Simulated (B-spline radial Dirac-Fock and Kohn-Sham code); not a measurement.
In the model described below, an N1 (4s) vacancy in the free astatine atom, [Xe] 4f14 5d10 6s2 6p5, lives for 0.049 fs, which corresponds to a natural width of 13.5 eV. Out of 1000 such holes, about 0.24 decay by emitting a photon, 978 by a Coster-Kronig transition that moves the hole within the N shell, and the rest by ordinary Auger emission. The strongest X-ray line is N1-N3 at 287.3 eV, with 48 % of the radiative rate. The strongest electron group is N1-N2O5 near 80 eV, with 13 % of the non-radiative rate. The Coster-Kronig yields by final subshell (the deeper hole where both stay in the shell) are N2 0.232, N3 0.436, N4 0.062, N5 0.085, N6 0.085, N7 0.078. The recommended width for the element is 10.1 eV (Campbell and Papp 2001). Independent-particle models tend to overestimate Coster-Kronig rates.

The run's input, task.json:

```json
{"items": [{
  "Z": 85,
  "q": 0,
  "cfg": [[1, 0, 2], [2, 0, 2], [2, 1, 6], [3, 0, 2], [3, 1, 6], [3, 2, 10], [4, 0, 2], [4, 1, 6], [4, 2, 10], [4, 3, 14], [5, 0, 2], [5, 1, 6], [5, 2, 10], [6, 0, 2], [6, 1, 5]],
  "A": 210,
  "rrms": 5.5391,
  "do": ["binding", "quiet", "decay"],
  "holes": ["K", "L1", "L2", "L3", "M1", "M2", "M3", "M4", "M5", "N1", "N2", "N3", "N4", "N5", "N6", "N7"]
}]}
```

Run with: `python xray_run.py task.json out`

Model: independent-particle radiative and Coulomb Auger rates from relativistic LDA hole-state orbitals, with Dirac-Fock energies. Program: a radial B-spline solver.

Values without a named source are computed, but for edge energies of neutral atoms, which are taken from tables.
